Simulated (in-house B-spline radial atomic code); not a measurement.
Orbital energies and mean radii along the 36-electron series, configuration [Ar] 3d10 4s2 4p6. The effective charge is n√(-2ε), a non-relativistic measure. Computed with a radial B-spline atomic code at the basis-set limit: Dirac-Hartree-Fock, average of the configuration, finite nuclei.

| ion | Z | energy of 4p1/2 (Eh) | mean radius of 4p1/2 (bohr) | energy of 4p3/2 (Eh) | mean radius of 4p3/2 (bohr) | energy of 3d3/2 (Eh) | mean radius of 3d3/2 (bohr) | effective charge of 4p1/2 |
| --- | --- | --- | --- | --- | --- | --- | --- | --- |
| Fr51+ | 87 | -120.52 | 0.31284 | -112.19 | 0.33619 | -212.6 | 0.14216 | 62.101 |
| Ra52+ | 88 | ? | ? | ? | ? | ? | ? | ? |
| Ac53+ | 89 | -129.55 | 0.30192 | -120.12 | 0.32581 | -227.09 | 0.13796 | 64.386 |
| Th54+ | 90 | -134.21 | 0.29668 | -124.19 | 0.32084 | -234.51 | 0.13595 | 65.535 |
| Pa55+ | 91 | ? | ? | ? | ? | ? | ? | ? |
| U56+ | 92 | -143.85 | 0.2866 | -132.55 | 0.31132 | -249.74 | 0.13207 | 67.847 |
| Np57+ | 93 | -148.82 | 0.28174 | -136.83 | 0.30675 | -257.53 | 0.1302 | 69.01 |
| Pu58+ | 94 | ? | ? | ? | ? | ? | ? | ? |
| Am59+ | 95 | -159.09 | 0.27238 | -145.6 | 0.29799 | -273.51 | 0.12661 | 71.351 |
| Cm60+ | 96 | -164.4 | 0.26785 | -150.09 | 0.29378 | -281.68 | 0.12488 | 72.53 |
| Bk61+ | 97 | -169.81 | 0.26344 | -154.66 | 0.28967 | -289.98 | 0.12319 | 73.715 |

Fill in the row of Ra52+.

energy of 4p1/2 (Eh): -124.98; mean radius of 4p1/2 (bohr): 0.30731; energy of 4p3/2 (Eh): -116.12; mean radius of 4p3/2 (bohr): 0.33092; energy of 3d3/2 (Eh): -219.78; mean radius of 3d3/2 (bohr): 0.14003; effective charge of 4p1/2: 63.242.

Fill in the row of Pa55+.

energy of 4p1/2 (Eh): -138.98; mean radius of 4p1/2 (bohr): 0.29158; energy of 4p3/2 (Eh): -128.34; mean radius of 4p3/2 (bohr): 0.31601; energy of 3d3/2 (Eh): -242.06; mean radius of 3d3/2 (bohr): 0.13398; effective charge of 4p1/2: 66.689.

Fill in the row of Pu58+.

energy of 4p1/2 (Eh): -153.9; mean radius of 4p1/2 (bohr): 0.277; energy of 4p3/2 (Eh): -141.18; mean radius of 4p3/2 (bohr): 0.30231; energy of 3d3/2 (Eh): -265.46; mean radius of 3d3/2 (bohr): 0.12839; effective charge of 4p1/2: 70.178.

How does the screening of 4p1/2 change?

Z less the effective charge goes from 24.90 at Z = 87 to 23.28 at Z = 97; as the effective charge is taken from the energy by the non-relativistic formula, relativistic binding enters this too.

Time and hardware: 11 timed runs behind this took 0.37 to 0.63 s of wall time each (median 0.58 s), on one thread (processor not recorded).
